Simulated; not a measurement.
Start from `CC1=CC(C)=[O+][B-](C)(O)O1` and change one atom or group to get `CC1=CC(C)=[O+][B-](O)(O)O1`.

PBE0-D4/def2-TZVP geometries, multiplicity 1. Each molecule was computed in one conformer, which needn't be the lowest.

```tsv
property	`CC1=CC(C)=[O+][B-](C)(O)O1`
HOMO energy (ωB97M-V/def2-TZVPP) / eV	-9.33
HOMO–LUMO gap (B3LYP/def2-TZVPP) / eV	4.84
size of the dipole moment (ωB97M-V/def2-TZVPP) / D	5.80
LUMO energy (B3LYP/def2-TZVPP) / eV	-2.13
HOMO–LUMO gap (PBE/def2-TZVPP) / eV	3.19
size of the dipole moment (B3LYP/def2-TZVPP) / D	5.79
```

Task: Give the same properties after the change, and the shifts. (An estimate is asked.)

Result: The calculation gave: 
```tsv
property	`CC1=CC(C)=[O+][B-](O)(O)O1`	shift
HOMO energy (ωB97M-V/def2-TZVPP) / eV	-9.56	-0.23
HOMO–LUMO gap (B3LYP/def2-TZVPP) / eV	5.18	0.34
size of the dipole moment (ωB97M-V/def2-TZVPP) / D	4.78	-1.02
LUMO energy (B3LYP/def2-TZVPP) / eV	-2.04	0.09
HOMO–LUMO gap (PBE/def2-TZVPP) / eV	3.52	0.33
size of the dipole moment (B3LYP/def2-TZVPP) / D	4.73	-1.06
```

With PBE0 the HOMO falls by 0.26 eV and the LUMO rises by 0.09 eV, so the gap widens by about 0.35 eV. PBE moves the HOMO by -0.22 eV and ωB97M-V by -0.23 eV. Dipoles are sizes alone; their direction can turn.

Positive LUMOs are unbound, so they and the gaps depend on the basis.

B3LYP here is the variant with VWN-RPA as its local correlation; programs differ in this.

Wall times of runs on species here (19 to 21 atoms): PBE0-D4/def2-TZVPP single point (2 runs), 6 to 11 s each; B97M-V/def2-TZVPP single point (2 runs), 8 to 13 s each; wB97M-V/def2-TZVPP single point (2 runs), 10 to 15 s each; PBE0-D4/def2-TZVP relaxation (2 runs), 36 to 55 s each. They ran on one NVIDIA H100 GPU, with 4 to 5 threads of AMD EPYC 7R13. The hosts and some GPUs were shared with other jobs. The program was a development build.
